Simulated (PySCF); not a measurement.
The PySCF input:
```python
from pyscf import gto, scf, dft, tdscf

mol = gto.Mole()
mol.atom = '''
    Ge   -0.000000   -0.000000   -0.315157
    O     0.000000    0.000000    1.260628
'''
mol.basis = 'def2-svp'
mol.charge = 0
mol.spin = 0
mol.verbose = 3
mol.build()

mf = dft.RKS(mol)
mf.xc = 'camb3lyp'
mf.kernel()
td = mf.TDA()
td.nstates = 5
td.kernel()
td.analyze()
```

Task: What is the computed ground-state dipole moment (PySCF with CAMB3LYP/def2-SVP)?

Result: 2.90 D

Task: Predict the nuclear repulsion energy, which depends only on the geometry and the nuclear charges.

Result: 85.9694 Eh

Task: What is the computed HOMO energy (ground-state CAMB3LYP/def2-SVP)?

Result: -9.81 eV
